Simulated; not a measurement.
The numbers below are computed, except where a source is named.
Problem. The mean radii <r> (bohr) of the occupied orbitals of an atom or ion are listed with their occupations. Level of theory: scalar-relativistic Kohn-Sham, LDA (Slater exchange, VWN5 correlation), spin-polarised, spherical densities, finite nucleus; Fermi nuclear charge, rms radius of each element as measured or else 0.836 A^(1/3) + 0.57 fm (a radial shooting solver on a logarithmic mesh with Libxc functionals).

orbital  occ.      <r>
1s up       1  0.01181
1s down     1  0.01181
2s up       1  0.04953
2s down     1  0.04953
2p up       3  0.04752
2p down     3  0.04752
3s up       1   0.1281
3s down     1   0.1281
3p up       3   0.1346
3p down     3   0.1346
3d up       5   0.1231
3d down     5   0.1231
4s up       1   0.2743
4s down     1   0.2743
4p up       3   0.2994
4p down     3   0.2993
4d up       5   0.3085
4d down     5   0.3085
4f up       7   0.2963
4f down     7   0.2962
5s up       1   0.5417
5s down     1   0.5415
5p up       3   0.6032
5p down     3   0.6031
5d up       5   0.6626
5d down     4   0.6627

Name the element and its charge. Open shells, if any, are filled with parallel spins first.

Solution. Z = 101, mendelevium, charge +24: Md24+ in [Xe] 4f14 5d9. The 1s radius gives Z: for a bare nucleus <r> = (2 gamma + 1)/(2Z) with gamma = sqrt(1 - (Z/c)^2), 0.01164 bohr for Z = 101, and screening makes it slightly larger (0.01181 here). The occupations add up to 77, and the charge is Z minus that.

Run time: the run behind this needed 0.28 s on one thread (processor not recorded).
